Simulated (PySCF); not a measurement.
## Structure elucidation problem

An unknown has the formula C2H13OPSi3. Its calculated NMR data are:

¹H NMR (400 MHz, computed): δ 5.59 (m, 1H), 5.10 (s, 3H), 4.34 (m, 1H), 0.94 (m, 2H), 0.48 (m, 3H), 0.41 (d, 3H).

¹³C{¹H} NMR (computed): δ 2.6 (CH3), 0.5 (CH3).

Computational details: NMR shieldings at PBE0/pcSseg-1/GIAO, geometry: GFN2-xTB, in PySCF (in vacuum, single conformer, no relativistic terms, averaged over atoms made equivalent by symmetry, fast rotation or ring inversion).

Scale: ¹H (31.72 ppm), ¹³C (186.93 ppm) vs TMS (reference shieldings calculated alike).

Task: Propose a structure and justify it.

Result: 
1. 2 carbon signals for 2 carbons: no two carbons are equivalent.
2. Carbon types of the structure: 2 × CH3, leaving 7 H on heteroatoms.
3. δC 2.6, 0.5: methyl carbon bonded to Si; an electropositive neighbour leaves it electron-rich and shielded.
4. δH 5.59: hydrogen on a silicon bonded to C, O, Si.
5. δH 5.10: hydrogen on a silicon bonded to O.
6. δH 4.34: hydrogen on a silicon bonded to C, P, Si.
7. δH 0.94: hydrogen on a phosphorus bonded to Si.
8. δH 0.48, 0.41: hydrogen on a methyl carbon bonded to Si; an electropositive neighbour shields it, as in TMS itself.

The compound is `P[Si@@H]([Si@H](C)O[SiH3])C`.

This is the structure that produced the data.

Splittings by ³¹P in the carbon and heteronuclear signals aren't shown, as no couplings were computed. Shifts are as computed. Against solution values, carbons near 30 ppm lie about +3 ppm off and those near 130 ppm about +5 ppm. Of 1309 compounds with measured shifts, 239 miss one by over three times the rms of a fit or turn the order of signals round; such compounds aren't used in these exercises. Multiplicities follow the n + 1 count of equivalent neighbours, as no J values were calculated; m marks all less simple cases, F and P coupling included.

Cost: the PBE0/pcSseg-1 NMR shielding run behind this (20 atoms in its input) took 2.2 min of wall time on one thread of Intel Xeon at 2.5 GHz, with a peak memory of 0.96 GiB. The host was shared with other jobs.
